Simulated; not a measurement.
Results of a calculation; reference values are marked as such.
Kinetic energies: the exact non-interacting value of the Kohn-Sham orbitals and orbital-free approximations, in hartree. Species: Fr7+ [Hg]; Cs4+ [Kr] 4d10 5s2 5p3; Og [Rn] 5f14 6d10 7s2 7p6; Re2+ [Xe] 4f14 5d5. Code: a radial shooting solver on a logarithmic mesh with Libxc functionals. Model: non-relativistic Kohn-Sham, exchange-only PBE, spin-polarised, spherical densities, point nucleus. Every spin shell is full or empty, so the densities are truly spherical. Functionals are evaluated on that one density, not self-consistently.

functional         Fr7+     Cs4+       Og     Re2+
exact           22464.0  7549.43  46322.0  15783.0
Thomas-Fermi      21458   7159.0    44433    15034
von Weizsacker   7736.4   3043.9    14385   5714.9
TF + vW           29194    10203    58818    20748
TF + vW/9         22318   7497.2    46031    15669
TF + vW/5         23005   7767.7    47310    16177
LC94              22473   7552.9    46335    15781
APBEK             22478   7556.5    46339    15785
revAPBEK          22508   7569.3    46391    15808
Perdew 92         22319   7497.8    46034    15670
Thakkar           22288   7502.3    45910    15658
Pearson           22285   7480.4    45978    15643
LKT               25934   8946.3    52692    18354
PG1               25168   8644.9    51267    17787
DePristo-Kress    22423   7539.8    46222    15747
Ernzerhof         22363   7517.1    46110    15703

Timing: 4 timed runs behind this needed 0.19 to 0.3 s of wall time each, on one thread (processor not recorded).
